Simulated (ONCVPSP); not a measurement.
**plutonium: variants of one ONCV potential**

Base potential:

```
Element                 : Pu
Generator               : ONCVPSP 4.0.1
Type                    : optimised norm-conserving Vanderbilt (ONCV)
Functional              : PBE
Relativity              : scalar-relativistic
Frozen core             : [Xe] 4f14 5d10
Valence charge          : 16
Reference configuration : 5f6 6s2 6p6 7s1 7p1
Partial waves           : 6s+7s: rc 2.25 bohr, ncon 3, nbas 8, qcut 5.4 1/bohr, 2 projectors; 6p+7p: rc 2.35 bohr, ncon 3, nbas 7, qcut 4.6 1/bohr, 2 projectors; d scattering state at 0.1 Ha: rc 2.20 bohr, ncon 3, nbas 7, qcut 4.9 1/bohr, 2 projectors, debl 2 Ha; 5f: rc 1.10 bohr, ncon 4, nbas 9, qcut 9.2 1/bohr, 2 projectors, debl 1.8 Ha
Local potential         : polynomial inside 0.80 bohr (lpopt 5, dvloc0 0 Ha)
Core correction         : polynomial model core, fcfact 0.45
```

In the d channel the program set the typed energies aside and used 0.050, 2.050 Ha.

Cutoffs, loose and tight: the cutoffs (Ha) at which the residual kinetic energy of the hardest occupied pseudo-wave falls to 1 and 0.1 mHa per electron. They do not see the model core or the augmentation charge, which bear on the density cutoff. Test errors are all-electron minus pseudo excitation energies from the reference, over the configurations 5f6 6s2 6p6 7s2 7p0; 5f6 6s2 6p6 7s1 7p0; 5f6 6s2 6p6 7s0 7p0; 5f4 6s2 6p6 7s0 7p0. A dash means not determined; rows that change the core or the reference have their own tests. The largest error is taken over the tests solved by every variant that gives reliable tests at all: 5f6 6s2 6p6 7s0 7p0; 5f6 6s2 6p6 7s1 7p0; 5f6 6s2 6p6 7s2 7p0.

A true bound ghost makes a file unfit for plane-wave use even where its test errors are small: the radial tests pick states by their node count and pass the ghost by.

```tsv
change	outcome	cutoff, loose	cutoff, tight	bound ghosts	GHOST(+) flags above zero	largest test error (meV)
base	generated, projector energies reset by the program	244 Ha	290 Ha	s, p, d	s, f	-10
s: rc 3.06	generated, projector energies reset by the program	244 Ha	290 Ha	s, p, d	f	-11
local potential polynomial inside 0.80 bohr (lpopt 5, dvloc0 7 Ha)	generated, projector energies reset by the program	244 Ha	290 Ha	s, p, d	s, f	-10
p: ncon 4, nbas 8	generated, projector energies reset by the program	244 Ha	290 Ha	s, p, d	s, f	-10
s: qcut 6.6	generated, projector energies reset by the program	244 Ha	290 Ha	s, p, d	s, f	-11
s: nproj 4	generated, projector energies reset by the program	244 Ha	290 Ha	s, p, d	s, f	-10
```

Run times: 6 timed runs behind this took 7 to 10 s of wall time each (median 8.1 s), on one thread (processor not recorded).
